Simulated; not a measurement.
The radon ion Rn2+ inside a hard spherical wall (all orbitals vanish at R), configuration held at [Hg] 6p4 and not refilled when levels cross. Method: scalar-relativistic Kohn-Sham, PBEsol, spin-polarised, spherical densities, point nucleus; open shells are filled with parallel spins first (spin-orbit coupling, left out, can overturn this in heavy ions); computed with a radial shooting solver on a logarithmic mesh with Libxc functionals. Eigenvalues in eV for spin up, with the zero of energy where the potential of the charges vanishes at infinity; a dash marks a level that is unbound or too diffuse for the functional's potential to be trusted. A positive occupied level is held by the wall or, in an anion where self-interaction has pushed it up, behind a barrier. The pressure on the wall is -dE/dV.

R (bohr)  E (hartree)  kinetic (hartree)    e(5p)    e(5d)    e(6s)    e(6p)  e(7s, empty)  e(6d, empty)  pressure (GPa)
free      -23549.3872          27025.773  -147.67  -66.147  -41.188  -25.653       -11.797       -11.033               0
20        -23549.3872          27025.773  -147.67  -66.147  -41.188  -25.653       -11.797       -11.033        < 0.0001
8         -23549.3871          27025.774  -147.67  -66.145  -41.186  -25.651       -11.629       -10.973         0.00300
7         -23549.3868          27025.778  -147.65  -66.131  -41.174  -25.639       -11.238       -10.821          0.0381
6         -23549.3839          27025.813  -147.56  -66.039  -41.100  -25.559       -10.032       -10.323           0.463
4         -23549.1726          27027.331  -144.79  -63.398  -38.924  -22.690         5.676        -3.056            63.5
3.5       -23548.7956          27029.505  -141.87  -60.675  -36.353  -18.994        20.399         4.129             230
3         -23547.7255          27034.912  -136.30  -55.514  -30.457  -10.477        49.456        18.828             909
2         -23532.8352          27097.030  -100.21  -19.455   31.336   71.490        257.01        131.90           25000
1.5       -23482.0278          27276.131  -32.116   60.093   203.40   275.56        670.45        368.19          215000

Run times: 10 timed runs behind this needed 0.29 to 0.33 s of wall time each (median 0.32 s), on one thread (processor not recorded).
